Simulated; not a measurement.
## Which is lower?

Two relaxed structures of CH4NSi2 (charge -1), singlet (PBE0-D4/def2-TZVPD; forces vanish, vibrations not checked).

A:

| atom | x (Å) | y (Å) | z (Å) |
| --- | --- | --- | --- |
| N1 | 2.4983 | -0.9939 | -0.8437 |
| Si2 | -0.1492 | -0.3892 | 0.5415 |
| C3 | 1.5001 | -0.7873 | -0.2980 |
| Si4 | -1.5386 | 1.3182 | -0.2513 |
| H5 | -0.3669 | 2.3009 | -0.3356 |
| H6 | -1.4157 | 0.8169 | -1.6933 |
| H7 | 0.3376 | -0.2221 | 1.9523 |
| H8 | -0.7526 | -1.7643 | 0.5418 |

B:

```
atom    x (Å)    y (Å)    z (Å)
  N1   0.1452   0.4748  -0.5523
 Si2  -0.1926  -0.5362   0.8398
  C3   1.1970  -0.5279  -0.2860
 Si4   2.6417  -1.2801  -0.9561
  H5   2.6848  -0.4424  -2.2723
  H6  -0.3391   0.3403  -1.4356
  H7  -0.3314   0.1878   2.1403
  H8  -1.3089  -1.5262   0.7489
```

Basis: def2-TZVPPD; cores frozen in the correlated methods. B3LYP uses VWN-RPA correlation.

**Question.** Which structure is lower at CCSD(T), and by how much? (An estimate is asked for; the value comes from the calculation.)

**Answer.** Computed: A, by 57.91 kcal/mol (electronic energy, against the other). By their contacts, A is CH₄NSi₂ ([N][C][SiH2][SiH2]), total charge -1 and B is CH₄NSi₂ ([SiH][C]1[NH][SiH2]1), total charge -1.

All methods give the same order:

```tsv
method	E(B) − E(A) (kcal/mol)
PBE-D4	50.22
r2SCAN-D4	52.43
PBE0-D4	52.64
B3LYP-D4	56.21
wB97M-V	56.59
HF	71.88
MP2	54.93
CCSD	60.54
CCSD(T)	57.91
```

The T1 diagnostic stays at or below 0.019. The restricted Hartree–Fock reference is unstable towards an unrestricted one at one or more of these structures.

Labels in which every atom is bracketed show which atoms are joined, not bond orders.

For scale, one of the runs: CCSD(T)/def2-TZVPPD, 238 basis functions, launched by `dft run in.yaml --threads 2 --pin off --events-out ev --progress --plain --max-ram 4352MiB`. Hardware: 2 CPU threads of an Arm Neoverse V2, shared host. Wall time 9.7 min; peak host memory 1.8 GiB.
